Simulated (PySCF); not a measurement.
The same groups moved round the core (silole methyl). All species are isolated molecules in the gas phase. Strings in code marks are SMILES.

The HOMO–LUMO gap from two functionals at the same geometries (PBE0-D3(BJ)/def2-TZVP), both in PySCF: PBE-D3(BJ)/def2-TZVP and PBE0-D3(BJ)/def2-TZVP. 

| species | PBE-D3(BJ)/def2-TZVP (eV) |
|---|---|
| `CC1=CC=C[SiH2]1` | 3.26 |
| `CC1=C[SiH2]C=C1` | 3.41 |
| `C[SiH]1C=CC=C1` | 3.36 |

**Question.** What does PBE0-D3(BJ)/def2-TZVP give for each?

**Answer.** 
- `CC1=CC=C[SiH2]1`: 5.15
- `CC1=C[SiH2]C=C1`: 5.32
- `C[SiH]1C=CC=C1`: 5.26
Over these rows, drawn at random from the members with no instability flagged (it was tested for open shells, ions and some series alone), PBE minus PBE0-D3(BJ): mean -1.90 eV, from -1.91 eV to -1.89 eV.
